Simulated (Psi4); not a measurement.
Psi4 was given this input:
```
memory 2 GB

molecule {
0 2
  C     1.13632705   -0.22459938   -0.24900414
  N     0.01067356    0.38315855   -0.09788839
  C    -1.14308609   -0.01803587    0.31099199
  H     1.22560615   -1.30013518   -0.36821381
  H     2.02550454    0.37542219   -0.33831834
  H    -1.99841828    0.59691774    0.08990737
  H    -1.28685313   -0.89850310    0.92991642
}

set basis cc-pvdz
set reference uhf

energy('ccsd(t)')
print_variables()
```

Question: Estimate the nuclear repulsion energy that Psi4 1.11 prints for this input.

Answer: 66.9321 Eh

Question: What SCF-reference <S^2> does CCSD(T)/cc-pVDZ give?

Answer: 0.942

The nuclear repulsion energy follows from the geometry alone. The <S^2> belongs to the UHF state on which the SCF converged, which isn't shown to be the lowest.
